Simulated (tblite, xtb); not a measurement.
C$_{4}$H$_{10}$BO$_{3}$, charge -1, singlet, geometry from GFN2-xTB (a state made from the parent by changing its charge). Base run: GFN1-xTB in xtb.

The xtb input:
```
$ xtb mol.xyz --gfn 1 --chrg -1 --json

# file mol.xyz
18

C     -3.26261614    -0.56582763    -0.16694160
C     -2.32174130     0.63244116     0.02188148
O     -1.11347288     0.45950418    -0.63171982
B     -0.00499610    -0.02704256     0.19772690
O     -0.00985833    -0.22043756     1.44745393
O      1.11241867    -0.24184755    -0.72964608
C      2.31449291    -0.60703497    -0.14778705
C      3.28194474     0.57816771    -0.02031026
H     -4.21583913    -0.38898045     0.33242504
H     -3.43824839    -0.73980813    -1.22727908
H     -2.78977802    -1.44760489     0.25682350
H     -2.14822407     0.77225908     1.10092651
H     -2.80881659     1.54089258    -0.37898644
H      2.78439080    -1.38973032    -0.77260667
H      2.13290651    -1.02067232     0.85713264
H      4.22878189     0.25624760     0.41449614
H      2.82827336     1.33137375     0.61819856
H      3.46635318     1.01700560    -0.99952435
```

Programs used: tblite, xtb; a row that names a program was run with it.

Variants of this job, named by their change:

```json
[
 {"change": "base", "ΔE vs base (mEh)": "0.000", "HOMO-LUMO gap (eV)": "6.16", "G_solv (kcal/mol)": "-", "SCF cycles": "10"},
 {"change": "etemp = 10000", "ΔE vs base (mEh)": "?", "HOMO-LUMO gap (eV)": "?", "G_solv (kcal/mol)": "-", "SCF cycles": "10"},
 {"change": "program = tblite; method = gfn1; option = (--guess, eeq)", "ΔE vs base (mEh)": "0.000", "HOMO-LUMO gap (eV)": "-", "G_solv (kcal/mol)": "-", "SCF cycles": "-"},
 {"change": "program = tblite; method = gfn1; option = (--alpb, water)", "ΔE vs base (mEh)": "-82.661", "HOMO-LUMO gap (eV)": "-", "G_solv (kcal/mol)": "-", "SCF cycles": "-"},
 {"change": "alpb = chcl3", "ΔE vs base (mEh)": "-86.921", "HOMO-LUMO gap (eV)": "7.21", "G_solv (kcal/mol)": "-56.04", "SCF cycles": "10"},
 {"change": "alpb = water", "ΔE vs base (mEh)": "-81.810", "HOMO-LUMO gap (eV)": "7.07", "G_solv (kcal/mol)": "-52.58", "SCF cycles": "9"},
 {"change": "program = tblite; method = gfn1; option = (--etemp, 2000)", "ΔE vs base (mEh)": "0.000", "HOMO-LUMO gap (eV)": "-", "G_solv (kcal/mol)": "-", "SCF cycles": "-"},
 {"change": "program = tblite; method = gfn1; option = (--efield, 0,0,0.1)", "ΔE vs base (mEh)": "0.955", "HOMO-LUMO gap (eV)": "-", "G_solv (kcal/mol)": "-", "SCF cycles": "-"},
 {"change": "gbsa = toluene", "ΔE vs base (mEh)": "?", "HOMO-LUMO gap (eV)": "?", "G_solv (kcal/mol)": "?", "SCF cycles": "10"}
]
```

Problem. Complete the blanks.

Solution. 
- etemp = 10000, ΔE vs base (mEh): -8.749
- etemp = 10000, HOMO-LUMO gap (eV): 6.72
- gbsa = toluene, ΔE vs base (mEh): -88.514
- gbsa = toluene, HOMO-LUMO gap (eV): 7.15
- gbsa = toluene, G_solv (kcal/mol): -56.86

ALPB and GBSA are two models with their own fitted parameters for each solvent, which aren't always the measured dielectric constant.
